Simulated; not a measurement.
The numbers below are computed, except where a source is named.
Q: All-electron atom: Bk39+ in [Kr] 4d10 4f12 (the NIST ground configuration). Level of theory: Dirac Kohn-Sham, LB94 model potential, spin-unpolarised, spherical densities, finite nucleus; open shells fill j = l - 1/2 first; Fermi nuclear charge, rms radius 5.82 fm (estimated from 0.836 A^(1/3) + 0.57 fm) (a radial shooting solver on a logarithmic mesh with Libxc functionals). Some entries of the table are withheld. Estimate them.

orbital,occ.,eigenvalue (hartree),r(max) (bohr),<1/r> (bohr^-1)
1s1/2,2,-4907.454,(1),135.2
2s1/2,2,-978.4680,0.04465,34.65
2p1/2,2,(2),0.03129,34.72
2p3/2,4,(3),0.04092,24.29
3s1/2,2,-289.0034,0.1263,12.55
3p1/2,2,-275.2224,(4),12.49
3p3/2,4,-231.7742,(5),9.728
3d3/2,4,-209.7503,0.1034,9.634
3d5/2,6,-201.1768,0.1084,9.108
4s1/2,2,-110.9609,0.2782,5.474
4p1/2,2,-104.5798,(6),5.388
4p3/2,4,-92.47529,(7),4.436
4d3/2,4,-82.25706,0.2936,4.290
4d5/2,6,-80.00447,0.3033,4.106
4f5/2,6,-66.75463,(8),3.906
4f7/2,6,-66.10392,(9),3.839
5s1/2,0,-57.47622,0.5369,2.821
5p1/2,0,-54.59378,0.5421,2.756
5p3/2,0,-50.20498,0.5946,2.415

A: 
(1) 1s1/2 r(max) (bohr): 0.007355
(2) 2p1/2 eigenvalue (hartree): -949.1303
(3) 2p3/2 eigenvalue (hartree): -764.0077
(4) 3p1/2 r(max) (bohr): 0.1163
(5) 3p3/2 r(max) (bohr): 0.1352
(6) 4p1/2 r(max) (bohr): 0.2730
(7) 4p3/2 r(max) (bohr): 0.3080
(8) 4f5/2 r(max) (bohr): 0.2501
(9) 4f7/2 r(max) (bohr): 0.2542

Cost: the calculation behind this took 0.17 s of wall time on one thread (processor not recorded).
